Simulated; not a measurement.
Reaction (substitution at a C–O bond): `FC(F)(F)C1=CC(C(F)(F)F)=[O+][In-]([F])([F])[O]1` + `[CH3][Mg][OH]` → `[CH3][Mg-]1[O]C(C(F)(F)F)=CC(C(F)(F)F)=[O+]1` + `[OH][In]([F])[F]`

Gas-phase electronic energies from the program, PBE0-D4/def2-TZVP geometries. CCSD(T)/CBS is the MP2 limit (def2-TZVPP, def2-QZVPP) plus CCSD(T) − MP2 in def2-TZVPP, frozen cores. DFT in def2-TZVPP. Elements past krypton have def2 core potentials. For In, Mg outer-core shells are correlated without core-valence functions, which leaves a few kJ/mol of doubt a bond. One conformer a species, not always the lowest.

```
             level  ΔE (kJ/mol)
            B97M-V        -44.0
         CAM-B3LYP        -43.3
       HF/def2-SVP        -30.6
SCS-MP2/def2-TZVPP        -38.1
```

(1) What does CCSD(T)/CBS give? (An estimate is asked.)

Largest T1 diagnostic among the species: 0.018.

## Answers

(1) The calculation gave: -35.0 kJ/mol. The listed levels differ from it by -9.0, -8.3, 4.4, -3.1 kJ/mol.

From PBE to PBE0 (25 % exact exchange), in def2-TZVPP and without D4, ΔE moves by +6.0 kJ/mol. Leaving LDA and LC-ωPBE aside and taking each functional with its dispersion term where it has one, the values, not all of them listed here, spread over 17.2 kJ/mol, from revPBE-D4 to BHLYP-D4. LDA lies +10.1 kJ/mol from PBE without D4.

CCSD(T)/CBS has its own doubt, a few kJ/mol and more with outer-core shells, so smaller differences from it don't rank the levels.

Wall times of runs on species here (5 to 19 atoms): revPBE-D4/def2-TZVPP single point (4 runs), 0.55 to 3.9 s each on 4 to 11 threads, plus one NVIDIA H100 GPU for 2 of the runs; CCSD(T)/def2-TZVPP single point (4 runs), 12 s to 1.9 min each on 4 to 11 threads, plus one NVIDIA H100 GPU for 2 of the runs. They ran on various AMD EPYC and Arm Neoverse processors. The hosts were shared, and the program was a development build.
